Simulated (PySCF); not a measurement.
## Mc¹¹³⁺ (moscovium, charge +113): Hartree-Fock from Schrödinger to Dirac-Coulomb-Breit

Occupied: 1s1/2. Hartree-Fock calculated with PySCF 2.14 in an uncontracted even-tempered set (15 s from 48 bohr⁻², ratio 2.7; 14 p from 57 bohr⁻², ratio 2.7), Gaussian nucleus throughout. NR is non-relativistic, sf-X2C the spin-free one-electron X2C Hamiltonian, X2C adds the bare one-electron spin-orbit term, X2C-SNSO screens it by Boettger's factors, DC is four-component Dirac-Coulomb, and the Gaunt and Breit terms are added at first order (total energies over the DC spinors, levels after relaxing the spinors in that mean field). QED terms are absent. Levels marked empty are virtual spinors of this ion.

```
Hamiltonian  E (hartree)  E − E(DC) (hartree)  CPU seconds
         NR  -13150.1373            3698.4614         0.28
     sf-X2C  -16830.2323              18.3664         0.17
        X2C  -16830.2323              18.3664         0.17
   X2C-SNSO  -16830.2323              18.3664         0.17
         DC  -16848.5987               0.0000          2.7
   DC+Gaunt  -16821.4054              27.1933          4.3
   DC+Breit  -16821.4054              27.1933           39
```

```tsv
level (eV)	NR	sf-X2C	X2C	X2C-SNSO	DC	DC+Gaunt	DC+Breit
1s1/2	-177942.1	-227290.7	-227290.7	-227290.7	-227787.1	-227051.2	-227051.2
2s1/2 (empty)	-43737.1	-59435.8	-59435.8	-59435.8	-59518.1	-59422.1	-59434.6
2p1/2 (empty)	-43525.0	-48397.1	-59436.1	-59274.1	-59298.2	-59102.9	-59121.7
2p3/2 (empty)	-43525.0	-48397.1	-45476.4	-45498.3	-45523.5	-45456.8	-45476.1
3s1/2 (empty)	-19328.7	-24651.5	-24651.5	-24651.5	-24674.5	-24649.2	-24652.7
```

| interval (eV) | X2C | X2C-SNSO | DC | DC+Gaunt | DC+Breit |
| --- | --- | --- | --- | --- | --- |
| 2p3/2 − 2p1/2 | 13960 | 13780 | 13770 | 13650 | 13650 |

Weight of the small component: 1s1/2 0.222, 2s1/2 0.0579, 2p1/2 0.0584, 2p3/2 0.0447, 3s1/2 0.0241.

The whole ladder took 47 s of wall time on 1 thread of Neoverse-V1 (shared host), launched as `OMP_NUM_THREADS=1 python relrun3.py TASK.json OUT` (a driver that calls PySCF for each Hamiltonian).

Dirac-Coulomb iterations, started from the X2C spinors:

```
with_ssss True, with_gaunt False, with_breit False
light speed = 137.03599967994
init E= -16311.7092590312
cycle= 1 E= -16848.5984229822  delta_E= -537  |g|= 10.1  |ddm|= 0.127
cycle= 2 E= -16848.5986750284  delta_E= -0.000252  |g|= 0.0136  |ddm|= 0.000291
cycle= 3 E= -16848.5986750356  delta_E= -7.21e-09  |g|= 3.55e-05  |ddm|= 1.34e-06
```
